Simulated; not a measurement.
Initial-state core-level shifts of the thorium ion Th2+ when its valence configuration changes from [Rn] 5f1 6d1. Method: scalar-relativistic Kohn-Sham, r2SCAN, spin-polarised, spherical densities, finite nucleus; open shells are filled with parallel spins first (spin-orbit coupling, left out, can overturn this in heavy ions); meta-GGA in the generalised Kohn-Sham scheme; Fermi nuclear charge, rms radius 5.7848 fm; computed with a radial shooting solver on a logarithmic mesh with Libxc functionals. Shifts are changes of the shell-averaged eigenvalues in eV (positive: less bound); the change of the density at the nucleus, which sets a Mossbauer isomer shift, is in e/bohr^3, on a base of 5.725e+06.

[
 {"valence": "5f1.5 6d0.5", "2s": "+2.063", "2p": "+2.054", "4s": "+2.197", "5p": "+2.128", "density at nucleus": "-30.2"},
 {"valence": "6d2", "2s": "-4.483", "2p": "-4.461", "4s": "-4.775", "5p": "-4.570", "density at nucleus": "+67.1"},
 {"valence": "5f0.5 6d1.5", "2s": "-2.186", "2p": "-2.175", "4s": "-2.328", "5p": "-2.237", "density at nucleus": "+32.5"},
 {"valence": "6d1 7p1", "2s": "-7.672", "2p": "-7.650", "4s": "-7.939", "5p": "-7.680", "density at nucleus": "+89.4"},
 {"valence": "5f1 6d0.5 7s0.5", "2s": "-0.861", "2p": "-0.861", "4s": "-0.845", "5p": "-0.833", "density at nucleus": "+103.2"},
 {"valence": "5f0.5 6d1 7s0.5", "2s": "-3.102", "2p": "-3.091", "4s": "-3.228", "5p": "-3.121", "density at nucleus": "+142.0"},
 {"valence": "6d0.5 7p1.5", "2s": "-9.221", "2p": "-9.199", "4s": "-9.472", "5p": "-9.181", "density at nucleus": "+102.2"},
 {"valence": "5f1 7p1", "2s": "-2.930", "2p": "-2.931", "4s": "-2.898", "5p": "-2.867", "density at nucleus": "+18.7"},
 {"valence": "5f2", "2s": "+3.997", "2p": "+3.979", "4s": "+4.255", "5p": "+4.136", "density at nucleus": "-58.1"}
]

Timing: 10 timed runs behind this took 0.39 to 0.49 s of wall time each (median 0.43 s), on one thread (processor not recorded).
